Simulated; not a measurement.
C11H10O3Ti⁺, that is TiCp2(CO3) with one electron fewer. Total charge 1; doublet. Geometry r2SCAN-D4/def2-SVP; atoms count from 1.

Cartesian coordinates in Å:
```
Ti 0.253 0.213 0.059
C -1.784 -0.119 -1.210
C -0.795 0.422 -2.075
C -0.480 1.722 -1.611
C -1.249 1.971 -0.417
C -2.037 0.830 -0.164
H -2.297 -1.073 -1.344
H -0.368 -0.063 -2.954
H 0.231 2.412 -2.067
H -1.212 2.880 0.185
H -2.744 0.707 0.658
C -0.732 -1.789 0.984
C 0.085 -1.200 1.969
C 1.432 -1.245 1.504
C 1.435 -1.832 0.195
C 0.109 -2.171 -0.128
H -1.806 -1.966 1.063
H -0.241 -0.775 2.920
H 2.309 -0.883 2.045
H 2.316 -1.969 -0.434
H -0.223 -2.677 -1.036
O 1.922 0.884 -0.580
C 2.022 1.712 0.482
O 2.921 2.477 0.696
O 0.933 1.531 1.260
```

Single mean-field runs in def2-TZVP are fitted with def2-universal-jkfit.

(1) Estimate the Mulliken populations from the PBE0/def2-TZVP orbitals of the program.

(2) Where does the spin sit?

(3) And the Mayer bond orders between heavy atoms (over 0.3)?

Results:

(1) 
```csv
atom,charge (e),spin (α − β),d electrons
Ti1,0.38,-0.08,2.50
C2,-0.12,0.19,–
C3,-0.09,-0.06,–
C4,-0.05,0.19,–
C5,-0.05,0.09,–
C6,-0.11,0.00,–
H7,0.19,0.00,–
H8,0.19,0.00,–
H9,0.21,-0.01,–
H10,0.21,0.00,–
H11,0.19,0.00,–
C12,-0.12,0.14,–
C13,-0.06,-0.05,–
C14,-0.07,0.26,–
C15,-0.05,0.00,–
C16,-0.11,0.08,–
H17,0.19,0.00,–
H18,0.20,0.00,–
H19,0.21,-0.01,–
H20,0.20,0.00,–
H21,0.19,0.00,–
O22,-0.37,0.09,–
C23,0.40,-0.05,–
O24,-0.22,0.15,–
O25,-0.37,0.09,–
```
Mulliken values depend strongly on the basis.

(2) Summed by element: Ti -0.08, C 0.79, H -0.03, O 0.32, of 1 unpaired in all. Largest on single atoms: C14 0.26, C4 0.19, C2 0.19.

(3) Ti1–C2 0.35 (2.42 Å); Ti1–C3 0.32 (2.39 Å); Ti1–C4 0.35 (2.37 Å); Ti1–C5 0.34 (2.36 Å); Ti1–C6 0.33 (2.38 Å); Ti1–C12 0.34 (2.42 Å); Ti1–C13 0.32 (2.38 Å); Ti1–C14 0.36 (2.37 Å); Ti1–C15 0.34 (2.37 Å); Ti1–C16 0.34 (2.40 Å); Ti1–O22 0.92 (1.91 Å); Ti1–O25 0.92 (1.91 Å); C2–C3 1.21 (1.42 Å); C2–C6 1.14 (1.44 Å); C3–C4 1.27 (1.42 Å); C4–C5 1.17 (1.44 Å); C5–C6 1.32 (1.41 Å); C12–C13 1.30 (1.41 Å); C12–C16 1.09 (1.45 Å); C13–C14 1.21 (1.43 Å); C14–C15 1.19 (1.43 Å); C15–C16 1.33 (1.41 Å); O22–C23 1.09 (1.35 Å); C23–O24 2.05 (1.20 Å); C23–O25 1.09 (1.35 Å).
